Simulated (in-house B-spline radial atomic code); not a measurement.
Radial electron density of Th II (Th+), [Rn] 6d1 7s2. Method: scalar-relativistic (X2C) wB97X, spin-polarised, spherical fractional occupations, Fermi nucleus of rms radius 5.7848 fm. Calculated with an all-electron radial atomic-structure program (B-spline basis).

Caution: exact exchange at fractional occupations of open shells leaves self-interaction of up to several eV.

One-electron X2C: radii and densities carry no picture-change correction, so inner-shell <1/r> comes out high (for 1s by about 2 % at Z = 33, 5 % at 54, 10 % at 75, 30 % at 118) and <r> low.

Columns: r (bohr), 4πr²n(r) (electrons per bohr), bar.

```
0.000222    5.562 #
0.000281    7.503 ##
0.000355    10.02 ###
0.000448    13.28 ###
0.000566     17.5 ####
0.000715    22.92 ######
0.000904    29.83 ########
 0.00114    38.34 ##########
 0.00144    48.84 ############
 0.00182    61.38 ################
  0.0023     75.8 ###################
 0.00291    91.65 #######################
 0.00368    107.7 ###########################
 0.00465    122.2 ###############################
 0.00587    132.9 ##################################
 0.00742    137.5 ###################################
 0.00937    134.6 ##################################
  0.0118    125.8 ################################
   0.015    115.7 ##############################
  0.0189    113.4 #############################
  0.0239    125.7 ################################
  0.0302    150.4 ######################################
  0.0381    172.3 ############################################
  0.0482    172.6 ############################################
  0.0608    151.5 #######################################
  0.0769    137.4 ###################################
  0.0971    152.3 #######################################
   0.123    167.9 ###########################################
   0.155    142.9 ####################################
   0.196    104.7 ###########################
   0.247      107 ###########################
   0.313      119 ##############################
   0.395     90.2 #######################
   0.499     51.5 #############
   0.631    38.05 ##########
   0.797    31.73 ########
    1.01    19.85 #####
    1.27    11.85 ###
    1.61    8.206 ##
    2.03    5.116 #
    2.57    2.636 #
    3.24    1.457 
     4.1    0.807 
    5.17   0.3313 
    6.54   0.0726 
    8.26  0.00757 
    10.4 0.0003657 
    13.2 7.209e-06
```

On this grid the curve has 4 maxima, near 0.00742, 0.0482, 0.123, 0.313 bohr.

The 6d up radial function P(r) = rR(r), positive near the nucleus:

```csv
r (bohr),P
0.00587,0.000774
0.00937,0.002527
0.015,0.007956
0.0239,0.02283
0.0381,0.05685
0.0608,0.1105
0.0971,0.1322
0.155,0.01399
0.247,-0.1766
0.395,-0.0648
0.631,0.2736
1.01,0.1226
1.61,-0.4385
2.57,-0.6401
4.1,-0.3893
6.54,-0.1095
10.4,-0.01026
```

Cost: the calculation behind this took 2.5 s of wall time on one thread (processor not recorded).
